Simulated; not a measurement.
```yaml
crystal:
  periodic: [false, false, false]
  atoms:
    - {symbol: C, position_ang: [-0.899708, 0.186682, -1.220807]}
    - {symbol: C, position_ang: [-0.558308, 0.711519, 0.173930]}
    - {symbol: Al, position_ang: [0.863775, -0.228360, 1.100572]}
    - {symbol: O, position_ang: [1.656495, -1.532424, 0.375190]}
    - {symbol: F, position_ang: [1.327646, 0.231512, 2.620375]}
    - {symbol: H, position_ang: [-1.218628, -0.857679, -1.192499]}
    - {symbol: H, position_ang: [-1.706414, 0.763481, -1.682270]}
    - {symbol: H, position_ang: [-0.038867, 0.232781, -1.891627]}
    - {symbol: H, position_ang: [-1.444207, 0.690935, 0.820586]}
    - {symbol: H, position_ang: [-0.278375, 1.771276, 0.128398]}
    - {symbol: H, position_ang: [2.362091, -2.026624, 0.788754]}
basis:
  gaussian: {orbitals: "6-311G**"}
total_charge: 1
magnetization: {spin_polarized: true, initial_magnetization: 1}
hamiltonian: {xc: {name: B2PLYP}}
output: {forces: true}
```

```sh
$ dft run in.yaml --threads 4 --pin off --events-out ev --progress --plain --max-ram 10444MiB
```

Q: How does the program answer? (Best estimate.)

A: The calculation gave: The program refused the input.
```
Error: <dir> can't be read: No such file or directory (os error 2)
```
